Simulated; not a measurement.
Lr+, configuration [Rn] 5f14 7s2.

Method: scalar-relativistic Kohn-Sham, PBE, spin-polarised, spherical densities, finite nucleus; Fermi nuclear charge, rms radius 5.95 fm (estimated from 0.836 A^(1/3) + 0.57 fm); computed with a radial shooting solver on a logarithmic mesh with Libxc functionals.

Energy parts (hartree):
total: -37491.8372
kinetic: 46604.2341
electron-nucleus: -97202.5518
Hartree: 13688.2693
exchange-correlation: -581.7887

Orbitals (lengths in bohr, moments of r in powers of bohr; r(90%) holds 90 % of the orbital's charge):
| orbital | occ. | eigenvalue (hartree) | r(90%) |
|---|---|---|---|
| 1s | 2 | -5650.420 | 0.0215 |
| 2s | 2 | -1105.849 | 0.0753 |
| 2p | 6 | -876.0285 | 0.0761 |
| 3s | 2 | -289.1111 | 0.183 |
| 3p | 6 | -226.8835 | 0.196 |
| 3d | 10 | -182.1111 | 0.186 |
| 4s | 2 | -78.49691 | 0.380 |
| 4p | 6 | -58.27265 | 0.420 |
| 4d | 10 | -41.20595 | 0.444 |
| 4f | 14 | -24.28440 | 0.443 |
| 5s | 2 | -18.57558 | 0.754 |
| 5p | 6 | -12.03184 | 0.866 |
| 5d | 10 | -6.10371 | 1.02 |
| 6s | 2 | -2.89079 | 1.67 |
| 6p | 6 | -1.38836 | 2.18 |
| 5f | 14 | -0.72676 | 1.57 |
| 7s | 2 | -0.42046 | 4.61 |
| 6d | 0 | -0.29569 | 4.18 |
| 7p | 0 | -0.21897 | 6.54 |

The highest occupied level is 7s at -11.441 eV. For comparison, the ionisation energy in NIST's Atomic Spectra Database is 14.54 eV (theoretical). In exact Kohn-Sham theory the highest level is minus the ionisation energy, but local and semilocal functionals leave it too shallow, through self-interaction and a potential that decays too fast; potentials with the right tail come closer. The density falls to 0.001 e/bohr^3 at r = 4.56 bohr. Summed over all electrons, <r^2> = 70.01 bohr^2, which gives a Langevin (diamagnetic) susceptibility term of -55.4 x 10^-6 cm^3/mol.

Beside tabulated values, note that scalar-relativistic runs lack spin-orbit coupling.

Timing: the run behind this took 0.36 s of wall time on one thread (processor not recorded).
